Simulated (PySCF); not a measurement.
These compounds are isomers of formula C5H9FO.

A. pivaloyl fluoride (CC(C)(C)C(=O)F)
B. `COC(F)=C(C)C`
C. SMILES CC(C)CC(=O)F
D. SMILES FC/C(=C/C)OC

Spectrum 1. 1H NMR (300 MHz, computed): δ 1.33 (s, 9H). 13C{1H} NMR (computed): δ 177.6 (C), 40.3 (C), 28.1 (CH3).

Spectrum 2. 1H NMR (300 MHz, computed): δ 5.13 (m, 2H), 5.05 (m, 1H), 4.00 (s, 3H), 1.83 (d, 3H). 13C{1H} NMR (computed): δ 158.5 (C), 118.0 (CH), 84.7 (CH2), 57.2 (CH3), 13.2 (CH3).

Spectrum 3. 1H NMR (300 MHz, computed): δ 3.85 (s, 3H), 1.72 (s, 3H), 1.68 (s, 3H). 13C{1H} NMR (computed): δ 164.0 (C), 91.7 (C), 56.5 (CH3), 17.8 (CH3), 17.2 (CH3).

Spectrum 4. 1H NMR (300 MHz, computed): δ 2.34 (m, 2H), 2.00 (m, 1H), 1.03 (d, 6H). 13C{1H} NMR (computed): δ 172.8 (C), 43.4 (CH2), 28.0 (CH), 23.8 (CH3).

Level of theory: GFN2-xTB structure, PBE0/pcSseg-1 with gauge-including orbitals, in PySCF 2.14 (a single conformation, rapidly exchanging positions averaged, no relativistic terms, gas phase).

δ = σ(ref) − σ, references computed at the same level: 1H and 13C vs TMS. Splittings of carbon signals by F and P are missing where no couplings were computed. Where no couplings were computed, multiplicities follow the n + 1 count of equivalent neighbours, and m marks all less simple cases (inequivalent or close neighbours, rings, F or P nearby). Shifts are as computed. Against solution values, carbons near 30 ppm lie about +3 ppm off and those near 130 ppm about +5 ppm. Of 1211 compounds with measured shifts, 218 miss one by over three times the rms of a fit or turn the order of signals round; such compounds aren't used in these exercises.

**Question.** Which spectrum belongs to which compound?

**Answer.** 1–A, 2–D, 3–B, 4–C.

- Spectrum 1 (A): 3 13C signals; δC 40.3 is a quaternary sp3 carbon α to a carbonyl; δC 28.1 is a methyl carbon.
- Spectrum 2 (D): 5 13C signals; δC 158.5 is an alkene carbon bearing oxygen; δC 84.7 is an allylic sp3 CH2 bonded to F.
- Spectrum 3 (B): 5 13C signals; δC 164.0 is an alkene carbon bearing oxygen; δC 91.7 is a β carbon of an enol-ether or enamine type C=C.
- Spectrum 4 (C): 4 13C signals; δC 43.4 is an sp3 CH2 α to a carbonyl; δC 28.0 is an sp3 CH.

Cost: 4 timed runs behind this (PBE0/pcSseg-1 NMR shielding; inputs of 16 atoms) took 19 to 52 s of wall time each, on one thread of AMD EPYC 7R43 or Arm Neoverse V1 (where recorded). Some hosts were shared with other jobs.
